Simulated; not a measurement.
Neutral lawrencium inside a hard spherical wall (all orbitals vanish at R), configuration held at [Rn] 5f14 7s2 7p1 and not refilled when levels cross. All-electron calculation, scalar-relativistic Kohn-Sham, PBE, spin-polarised, spherical densities, point nucleus; open shells are filled with parallel spins first (spin-orbit coupling, left out, can overturn this in heavy ions). Program: a radial shooting solver on a logarithmic mesh with Libxc functionals. Eigenvalues in eV for spin up, with the zero of energy where the potential of the charges vanishes at infinity; a dash marks a level that is unbound or too diffuse for the functional's potential to be trusted. A positive occupied level is held by the wall or, in an anion where self-interaction has pushed it up, behind a barrier. The pressure on the wall is -dE/dV.

| R (bohr) | E (hartree) | kinetic (hartree) | e(6p) | e(5f) | e(7s) | e(6d, empty) | e(7p) | e(6f, empty) | pressure (GPa) |
|---|---|---|---|---|---|---|---|---|---|
| free | -37549.2194 | 47051.550 | -32.309 | -14.279 | -6.712 | -3.027 | -2.112 | - | 0 |
| 12 | -37549.2180 | 47051.559 | -32.200 | -14.168 | -6.629 | -2.933 | -2.018 | 2.570 | 0.0160 |
| 7 | -37549.1585 | 47051.865 | -30.743 | -12.684 | -5.555 | -1.675 | -0.112 | 7.949 | 2.49 |
| 5 | -37548.8302 | 47053.286 | -27.441 | -9.217 | -1.902 | 1.730 | 6.560 | 17.387 | 36.8 |
| 4 | -37548.0681 | 47056.282 | -23.487 | -4.840 | 5.131 | 6.857 | 18.509 | 29.580 | 198 |
| 3.5 | -37547.0736 | 47060.161 | -19.796 | -0.644 | 13.485 | 12.185 | 31.708 | 40.895 | 541 |
| 2.5 | -37539.1410 | 47090.512 | 1.513 | 21.828 | 69.555 | 43.649 | 109.14 | 96.454 | 6870 |
| 2 | -37521.6718 | 47153.289 | 39.712 | 54.900 | 169.61 | 97.811 | 233.17 | 176.14 | 35800 |
| 1.5 | -37452.7374 | 47386.170 | 173.23 | 143.18 | 476.07 | 271.70 | 589.16 | 390.31 | 286000 |

Timing: 9 timed runs behind this needed 0.46 to 0.56 s of wall time each (median 0.51 s), on one thread (processor not recorded).
